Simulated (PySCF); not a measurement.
A GIAO shielding run with PySCF (density fitting, non-relativistic, gas phase) on SMILES C=CCN[SiH2]C(F)(F)F, C4H8F3NSi:

```
$ OMP_NUM_THREADS=1 python probes_run.py task.json out

{"job": {"kind": "nmr", "xc": "PBE0", "basis": "pcSseg-1"}, "charge": 0, "multiplicity": 1}
C      3.125229     0.709267    -0.114628
C      1.915466     0.317154    -0.465843
C      1.173032    -0.815669     0.177878
N     -0.102032    -0.387246     0.726691
Si    -1.549992    -0.353636    -0.170698
C     -2.829857     0.288496     1.134566
F     -2.403327     1.387966     1.797807
F     -3.129016    -0.617394     2.086259
F     -4.003584     0.632594     0.568166
H      3.678300     0.208554     0.663312
H      3.620385     1.535527    -0.594717
H      1.365389     0.830022    -1.243440
H      0.965693    -1.587356    -0.567787
H      1.777937    -1.255665     0.976188
H      0.024659     0.260243     1.493798
H     -1.688523     0.571739    -1.301404
H     -1.946757    -1.712565    -0.526596
```

Hardware: 1 thread of an Arm Neoverse N1, shared host. The job also computes population analyses, field gradients.

(1) How large is the calculation?

(2) How long does it take, and how much memory does it need?

Results:

(1) 80 electrons, 200 basis functions and 1056 auxiliary functions.

(2) 74 s of wall time, with 14 SCF cycles and 4 response iterations; peak memory 0.88 GiB. Times on a shared host scatter by some tens of per cent.
